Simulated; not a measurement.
Results of a calculation; reference values are marked as such.
Exchange energies: the exact (Fock) value of the Kohn-Sham orbitals and density-functional approximations, in hartree. Species: Eu [Xe] 4f7 6s2; K4+ [Ne] 3s2 3p3; Lu3+ [Xe] 4f14; Cn [Rn] 5f14 6d10 7s2; Rn [Rn]. Level of theory: non-relativistic Kohn-Sham, exchange-only B88, spin-polarised, spherical densities, point nucleus (a radial shooting solver on a logarithmic mesh with Libxc functionals). Every spin shell is full or empty, so the densities are truly spherical. Functionals are evaluated on that one density, not self-consistently.

[
 {"functional": "exact", "Eu": "-230.254", "K4+": "-31.1342", "Lu3+": "-281.936", "Cn": "-595.205", "Rn": "-387.315"},
 {"functional": "LDA", "Eu": "-220.59", "K4+": "-28.732", "Lu3+": "-271.15", "Cn": "-575.67", "Rn": "-372.91"},
 {"functional": "revPBE", "Eu": "-229.97", "K4+": "-31.085", "Lu3+": "-281.83", "Cn": "-593.49", "Rn": "-386.16"},
 {"functional": "RPBE", "Eu": "-230.07", "K4+": "-31.127", "Lu3+": "-281.94", "Cn": "-593.64", "Rn": "-386.28"},
 {"functional": "PW86", "Eu": "-229.95", "K4+": "-31.266", "Lu3+": "-281.60", "Cn": "-592.11", "Rn": "-385.57"},
 {"functional": "OPTX", "Eu": "-234.14", "K4+": "-31.173", "Lu3+": "-287.48", "Cn": "-608.59", "Rn": "-394.79"},
 {"functional": "EV93", "Eu": "-229.63", "K4+": "-31.464", "Lu3+": "-281.22", "Cn": "-591.55", "Rn": "-385.07"},
 {"functional": "APBE", "Eu": "-231.25", "K4+": "-31.305", "Lu3+": "-283.31", "Cn": "-596.12", "Rn": "-388.06"},
 {"functional": "SCAN", "Eu": "-230.76", "K4+": "-31.216", "Lu3+": "-282.62", "Cn": "-594.85", "Rn": "-387.38"},
 {"functional": "MS2", "Eu": "-229.10", "K4+": "-31.146", "Lu3+": "-280.64", "Cn": "-591.00", "Rn": "-384.59"}
]

Cost: 5 timed runs behind this needed 0.11 to 0.33 s of wall time each (median 0.27 s), on one thread (processor not recorded).
